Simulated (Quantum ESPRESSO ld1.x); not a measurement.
Th0.25+, configuration [Rn] 5f0.25 6d1.5 7s2 (fractional occupations, a model configuration). All-electron calculation, Dirac Kohn-Sham, revPBE, spin-unpolarised, spherical densities, point nucleus; open shells are shared between the two j in proportion to 2j + 1. Program: ld1.x of Quantum ESPRESSO 7.5. Some entries of the table are withheld. Estimate them.

orbital      occ.  eigenvalue (hartree)  <r> (bohr)  <1/r> (bohr^-1)
1s1/2           2            -4035.8080     0.01408            118.3
2s1/2           2             -747.5362     0.05841            29.76
2p1/2           2             -720.0927     0.04745            29.64
2p3/2           4             -593.8682     0.05742            22.21
3s1/2           2             -187.3181      0.1520            10.84
3p1/2           2             -174.9018      0.1430            10.74
3p3/2           4             -145.9892      0.1610            8.775
3d3/2           4             -126.2610      0.1390            8.678
3d5/2           6             -120.3319      0.1443            8.274
4s1/2           2              -47.1010      0.3314            4.639
4p1/2           2              -41.5545      0.3303            4.525
4p3/2           4              -34.1039      0.3663            3.850
4d3/2           4                   (1)      0.3643            3.667
4d5/2           6                   (2)      0.3752            3.526
4f5/2           6              -12.2601         (3)            3.248
4f7/2           8              -11.9090         (4)            3.195
5s1/2           2              -10.3792      0.6981            2.036
5p1/2           2               -8.2722      0.7290            1.923
5p3/2           4               -6.5680      0.8081            1.676
5d3/2           4               -3.4945      0.9145            1.451
5d5/2           6               -3.2441      0.9429            1.399
6s1/2           2               -1.7129       1.542              (5)
6p1/2           2               -1.1099       1.726           0.7613
6p3/2           4               -0.8255       1.952           0.6608
7s1/2           2               -0.2057       4.008           0.3140
5f5/2    0.107143               -0.1832         (6)           0.8418
6d3/2         0.6               -0.1704       3.027           0.4257
5f7/2    0.142857               -0.1599         (7)           0.8185
6d5/2         0.9               -0.1511       3.187           0.4038

Answer. 
(1) 4d3/2 eigenvalue (hartree): -25.2496
(2) 4d5/2 eigenvalue (hartree): -23.8724
(3) 4f5/2 <r> (bohr): 0.3677
(4) 4f7/2 <r> (bohr): 0.3732
(5) 6s1/2 <1/r> (bohr^-1): 0.8613
(6) 5f5/2 <r> (bohr): 1.605
(7) 5f7/2 <r> (bohr): 1.657

The calculation behind this needed 0.88 s on one thread (processor not recorded).
